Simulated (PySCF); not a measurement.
## A survey of ³³S NMR shifts

[PySCF: GFN2-xTB structure; PBE0/pcSseg-1 with gauge-including orbitals; gas phase; no relativistic terms; a single conformation; fast rotation and ring inversion assumed for equivalent nuclei]

Shieldings were converted by a linear fit to measured shifts: ³³S (scatter 33.3 ppm rms vs sulfate, solution or neat liquid). Occasional misses reach two or three times the rms, and more in compound classes unlike the fitted ones.

(1) Give the ³³S shifts of `FC(F)(F)[SiH2]CS[SiH2][SiH3]`, `CC(C)c1cccs1`, `CC[C@@H]1CCCS(=O)(=O)C1`.

(2) Order these by ³³S shift, lowest first.
A. CC(C)c1cccs1
B. C=C/C=C(/C)C(C)=S
C. CS(=O)(=O)c1ccccn1
D. FC(F)(F)[SiH2]CS[SiH2][SiH3]

## Answers

(1) 
```tsv
compound	environment	δ (ppm)
FC(F)(F)[SiH2]CS[SiH2][SiH3]	sulfur bonded to C, Si	-512
CC(C)c1cccs1	aromatic ring sulfur	-118
CC[C@@H]1CCCS(=O)(=O)C1	sulfone sulfur	-36
```

(2) D (-512 ppm, sulfur bonded to C, Si), A (-118 ppm, aromatic ring sulfur), C (-22 ppm, sulfone sulfur), B (699 ppm, thione sulfur).

Cost: 7 timed runs behind this (PBE0/pcSseg-1 NMR shielding; inputs of 17 to 24 atoms) took 23 s to 2.5 min of wall time each (median 65 s), on one thread of various Arm Neoverse and Intel Xeon processors (where recorded). Some hosts were shared with other jobs, which can slow a run.
